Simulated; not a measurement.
All-electron atom: Mc in [Rn] 5f14 6d10 7s2 7p3 (a chosen configuration; the ground configuration is not known). Method: scalar-relativistic Kohn-Sham, r2SCAN, spin-polarised, spherical densities, finite nucleus; open shells are filled with parallel spins first (spin-orbit coupling, left out, can overturn this in heavy ions); meta-GGA in the generalised Kohn-Sham scheme; Fermi nuclear charge, rms radius 6.1 fm (estimated from 0.836 A^(1/3) + 0.57 fm); computed with a radial shooting solver on a logarithmic mesh with Libxc functionals.

Local quantities along the radius. ELF = 1/(1 + alpha^2) is the electron localisation function; alpha = (tau - tau_W)/tau_unif compares the Pauli kinetic energy density with that of the uniform gas (summed over spins). tau is taken from the large components.

```
   r/bohr * ELF (the largest magnitude, 1, reaches the edge; | marks zero)
0.0009719 |                                                      *
 0.001141 |                                                      *
 0.001338 |                                                      *
 0.001571 |                                                      *
 0.001843 |                                                      *
 0.002163 |                                                      *
 0.002538 |                                                      *
 0.002979 |                                                      *
 0.003496 |                                                     *
 0.004102 |                                                     *
 0.004814 |                                                    *
 0.005649 |                                                  *
  0.00663 |                                              *
  0.00778 |                                      *
  0.00913 |                            *
  0.01071 |                     *
  0.01257 |                 *
  0.01475 |                   *
  0.01731 |                         *
  0.02032 |                                 *
  0.02384 |                                      *
  0.02798 |                                         *
  0.03284 |                                       *
  0.03853 |                                *
  0.04522 |                       *
  0.05307 |                  *
  0.06227 |                      *
  0.07367 |                               *
  0.08645 |                                     *
   0.1014 |                                   *
    0.119 |                          *
   0.1397 |                  *
   0.1639 |                      *
   0.1924 |                                 *
   0.2258 |                                      *
   0.2649 |                                 *
   0.3109 |                   *
   0.3649 |                *
   0.4282 |                           *
   0.5025 |                                   *
   0.5897 |                                *
    0.692 |                          *
    0.812 |                       *
   0.9529 |                          *
    1.118 |                              *
    1.312 |                              *
     1.54 |                            *
    1.807 |                         *
    2.121 |                         *
    2.489 |                           *
    2.921 |                               *
    3.427 |                                  *
    4.022 |                                 *
     4.72 |                           *
    5.539 |                 *
      6.5 |      *
    7.628 | *
    8.951 *
     10.5 *
```

On this mesh the ELF has minima near r = 0.013, 0.053, 0.14, 0.36, 0.81, 2.1 bohr, which separate the shells, and maxima near 0.028 (0.76), 0.086 (0.69), 0.23 (0.70), 0.50 (0.65), 1.3 (0.56), 3.4 (0.63).

Timing: the run behind this took 0.49 s on one thread (processor not recorded).
